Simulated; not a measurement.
Reactions of C9H18 (`CCCC1CCCCC1`).

Gas-phase electronic energies from the program, PBE0-D4/def2-TZVP geometries. CCSD(T)/CBS adds triple-zeta CCSD(T) − MP2 to the extrapolated MP2 energy (def2 sets, frozen cores). This one scheme is used for every species. DFT in def2-TZVPP. One conformer a species, not always the lowest.

```tsv
reaction	ωB97M-V (kJ/mol)
`CCCC1CCCCC1` + `BC[SiH3]` → `BC[SiH2]CC` + `CC1CCCCC1`	-43
`CCCC1CCCCC1` + H₂O → `CCCO` + `C1CCCCC1`	66
`CCCC1CCCCC1` + `C[SiH](N)O` → `CO[SiH](C)N` + `CCC1CCCCC1`	47
`CCCC1CCCCC1` + CH₃OH → `CCOC` + `CC1CCCCC1`	14
`CCCC1CCCCC1` + `N=C[SiH2]F` → `C[SiH](F)C=N` + `CCC1CCCCC1`	-62
`CCCC1CCCCC1` + `BO` → `BOCCC` + `C1CCCCC1`	59
```

Q: Give the CCSD(T)/CBS values in the same order. (Estimate.)

A: Computed: -41, 75, 51, 19, -59, 63 kJ/mol.

Largest T1 diagnostic: 0.014, for `BO`.

Wall times of runs on species here: PBE0-D4/def2-TZVP vibrational analysis (8 runs), 0.8 s to 5.2 min each. They ran on 2 threads of Arm Neoverse V1 (where recorded). Some shared hosts; development build.
